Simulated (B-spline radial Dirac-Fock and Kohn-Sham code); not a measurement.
Level of theory: ΔSCF Dirac-Fock with Breit, self-energy and vacuum polarisation, finite nucleus, configuration average; a radial finite-basis atomic code. Free neutral atoms.

Task: Order these X-ray lines by photon energy, lowest first.
A. Md Lβ3
B. Sr Kβ1
C. Mo Kα1
D. Es Lβ2
E. Ba Kβ3
F. Rn Lγ1

Result: B (15832.3 eV), F (16765.1 eV), C (17477.8 eV), D (19412.8 eV), A (22834.7 eV), E (36298.1 eV).

Values without a named source are computed, but for edge energies of neutral atoms, which are taken from tables.
